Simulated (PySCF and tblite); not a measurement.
The numbers below are computed, except where a source is named.
# Conformers and averaged properties: C7H10F2O, numbered as in [O:1]=[C:2]1[CH2:3][CH2:4][CH:5]([CH:6]([F:7])[F:8])[CH2:9][CH2:10]1

Search: ETKDG and KDG, MMFF94s, GFN2-xTB, 90 starts; geometries at GFN2-xTB. Weights use PBE0-D3(BJ)/pcSseg-1 energies plus GFN2-xTB zero-point and thermal terms (modes under about 100 cm⁻¹ blended into free rotors). Symmetry numbers and mirror images are counted. Conformers within 3 kcal/mol (GFN2-xTB free energy) were kept, 6 at most. GIAO shieldings: PBE0/pcSseg-1. Shifts are against TMS (¹H), TMS (¹³C), CFCl3 (¹⁹F) at the same level; of two unlike H on one atom, a is the less shielded. Codes: tblite and PySCF.

Torsions listed: C4–C5–C6–F7. The 6-ring runs over atoms 2–3–4–5–9–10. Of a mirror pair one member is shown.

```
conformer                                                              shape   symmetry  E(GFN2) kcal/mol  E(DFT) kcal/mol  G(298.15 K) kcal/mol  weight %  dipole D
        1                   6-ring chair (all substituents equatorial); -62°  C1 (pair)              0.30             0.00                  0.00      58.5      2.98
        2                  6-ring chair (all substituents equatorial); -178°         Cs              0.00             0.04                  0.40      29.7      0.86
        3                                      6-ring chair (C6 axial); -62°  C1 (pair)              1.50             0.74                  1.21       7.6      3.16
        4                                     6-ring chair (C6 axial); -176°         Cs              1.07             1.23                  1.81       2.8      0.96
        5  6-ring twist-boat (ring torsions -61, 26, 34, -63, 28, 32°); -63°  C1 (pair)              1.95             2.36                  2.38       1.1      3.12
        6  6-ring twist-boat (ring torsions -61, 26, 34, -63, 27, 33°); 179°  C1 (pair)              1.99             3.20                  3.01       0.4      0.85
```

Weights (%) against temperature:

| T (K) | 1 | 2 | 3 | 4 | 5 | 6 | S(mix) cal/mol/K |
| --- | --- | --- | --- | --- | --- | --- | --- |
| 200 | 63.1 | 31.8 | 3.9 | 1.1 | 0.2 | 0.0 | 2.60 |
| 250 | 60.8 | 30.7 | 5.9 | 1.9 | 0.5 | 0.1 | 2.81 |
| 298.15 | 58.5 | 29.7 | 7.6 | 2.8 | 1.1 | 0.4 | 2.99 |
| 350 | 56.2 | 28.6 | 9.2 | 3.6 | 1.8 | 0.7 | 3.18 |
| 400 | 54.0 | 27.5 | 10.3 | 4.3 | 2.6 | 1.2 | 3.33 |

Averaged shifts at 298.15 K. ¹H: 6.10 (H6, 1H), 2.45 (H3a/H10a, 2H), 2.26 (H3b/H10b, 2H), 2.16 (H4a/H9a, 2H), 1.89 (H5, 1H), 1.68 (H4b/H9b, 2H) ppm. ¹³C: 212.3 (C2), 124.7 (C6), 45.0 (C5), 43.2 (C3/C10), 29.7 (C4/C9) ppm. ¹⁹F: -145.9 (F7/F8) ppm.

Coordinates of conformer 1 (Å):

```xyz
20

O    -2.972    0.768    0.866
C    -1.979    0.470    0.257
C    -1.023    1.489   -0.321
C     0.419    1.190    0.084
C     0.804   -0.238   -0.307
C     2.254   -0.526    0.074
F     3.101    0.299   -0.590
F     2.473   -0.307    1.393
C    -0.132   -1.234    0.376
C    -1.583   -0.965   -0.022
H    -1.315    2.486    0.014
H    -1.114    1.452   -1.410
H     0.526    1.305    1.165
H     1.092    1.902   -0.399
H     0.739   -0.351   -1.395
H     2.561   -1.561   -0.143
H     0.137   -2.257    0.103
H    -0.028   -1.137    1.459
H    -1.708   -1.141   -1.094
H    -2.258   -1.633    0.515
```

Coordinates of conformer 2 (Å):

```xyz
20

O     3.141   -0.105   -0.534
C     2.049   -0.065   -0.033
C     1.343    1.230    0.307
C    -0.078    1.252   -0.256
C    -0.861    0.030    0.224
C    -2.285    0.070   -0.319
F    -3.005   -0.986    0.134
F    -2.937    1.177    0.112
C    -0.158   -1.249   -0.229
C     1.263   -1.304    0.334
H     1.923    2.068   -0.082
H     1.306    1.315    1.396
H    -0.035    1.249   -1.348
H    -0.582    2.169    0.058
H    -0.932    0.044    1.317
H    -2.335    0.060   -1.419
H    -0.718   -2.124    0.104
H    -0.115   -1.271   -1.320
H     1.221   -1.363    1.425
H     1.788   -2.186   -0.036
```

Unscaled ¹⁹F shifts at such levels can be off by tens of ppm; differences between conformers or isomers are more reliable. Shifts are unscaled: against experiment ¹³C can be off by 15 ppm or more and ¹H by 0.8 ppm. For its torsions the set is small; conformers may be missing.

Search and properties took 4 min on 1 thread of Arm Neoverse V2, on a host shared with other jobs (rough), launched as `OMP_NUM_THREADS=1 python ens_run.py task.json out`.


Conformer gaps in pcSseg-1 on xTB geometries can be 2 kcal/mol off for S=O, P=O and other polar bonds.